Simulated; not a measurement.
Reactions of CH$_{8}$AlNOSi (`[NH2][Al]([OH])[CH2][SiH3]`).

Program: an electronic-structure code. Geometries: PBE0-D4/def2-TZVP. ΔE: electronic, gas phase. CCSD(T)/CBS adds triple-zeta CCSD(T) − MP2 to the extrapolated MP2 energy (def2 sets, frozen cores). This one scheme is used for every species. DFT in def2-TZVPP. One conformer a species, not always the lowest.

```
                                                                                          reaction  CCSD(T)/CBS(def2) (kcal/mol)
                        `[NH2][Al]([OH])[CH2][SiH3]` + CH₃NH₂ → `C[NH][Al]([NH2])[OH]` + `C[SiH3]`                         -15.6
                             `[NH2][Al]([OH])[CH2][SiH3]` + H–F → `[OH][Al]([F])[CH2][SiH3]` + NH₃                             ?
                            `[NH2][Al]([OH])[CH2][SiH3]` + H₂O → `[NH2][Al]([OH])[OH]` + `C[SiH3]`                         -28.0
`[NH2][Al]([OH])[CH2][SiH3]` + `[OH][AlH][CH2]F` → `F[CH2][AlH][O][SiH3]` + `[CH3][Al]([NH2])[OH]`                         -23.0
```

**Question.** Fill in the missing values. (Estimate.)

**Answer.** The calculation gave: `[NH2][Al]([OH])[CH2][SiH3]` + H–F → `[OH][Al]([F])[CH2][SiH3]` + NH₃: -23.6 kcal/mol.

Largest T1 diagnostic: 0.012, for `[OH][Al]([F])[CH2][SiH3]`.

Wall-clock times of runs on species here: CCSD(T)/def2-TZVPP single point (12 runs), 0.25 s to 4.3 min each. They ran on 2 to 4 threads of various AMD EPYC and Arm Neoverse processors (where recorded), plus one NVIDIA H100 GPU for one of the runs. Some shared hosts and GPUs; development build.
